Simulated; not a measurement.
A geometry optimisation was started from the structure below. Ge3H7 (intended: SMILES [GeH3][GeH][GeH3]), torsions set: Ge1-Ge2-Ge3-H8 = 60 deg, H4-Ge1-Ge2-Ge3 = 120 deg.

```xyz
10

Ge     1.9925    -0.2007     0.2421
Ge     0.0172    -0.7030    -1.1270
Ge    -1.9113     0.5619    -0.2738
H      2.6385    -1.3729     0.9509
H      1.7428     0.7951     1.3527
H      3.1365     0.4230    -0.5178
H     -0.3439    -2.1086    -0.4922
H     -1.7872     2.0666    -0.2685
H     -2.2853     0.2395     1.1577
H     -3.2001     0.2989    -1.0243
```
Charge 0, spin multiplicity 2.

### Question
Describe the outcome of relaxing it with PBE0/def2-TZVP, unrestricted.

### Answer
After 10 energy evaluations the energy has fallen by 33.04 kJ/mol and the intended bonds are there. The end point (C1): first-order saddle, 62i cm⁻¹. The set torsions now read 54, 126°. The lowest imaginary mode moves mainly H4, H6, H5.
Displaced along the imaginary mode, the structure relaxes by a further 1.82 kJ/mol and now the bonds are those of the previous point (now against before: another conformation, Ge–Ge–Ge–H torsions 54/66/67/173° against 5/54/66/114/126/173°). The end point (Cs): minimum. The set torsions now read 54, 66°.

Final geometry:
```xyz
10

Ge     2.0462    -0.1008     0.2974
Ge     0.0220    -0.4796    -0.9818
Ge    -2.0125     0.4797    -0.0776
H      2.0027    -0.8188     1.6605
H      2.2138     1.4072     0.5434
H      3.2629    -0.6166    -0.4884
H     -0.1627    -1.9808    -1.3076
H     -1.7948     1.9804     0.1747
H     -2.4168    -0.1880     1.2514
H     -3.1625     0.3043    -1.0828
```

At the end point <S²> = 0.75. Bonds are judged by distance (1.2 times the sum of covalent radii, 1.32 for bridging hydrogen, 1.5 where pieces are held stiffly; atoms across a flat four-ring of two O, N, S or halogen bridges, and doubly bridged s-block atoms, are not joined).
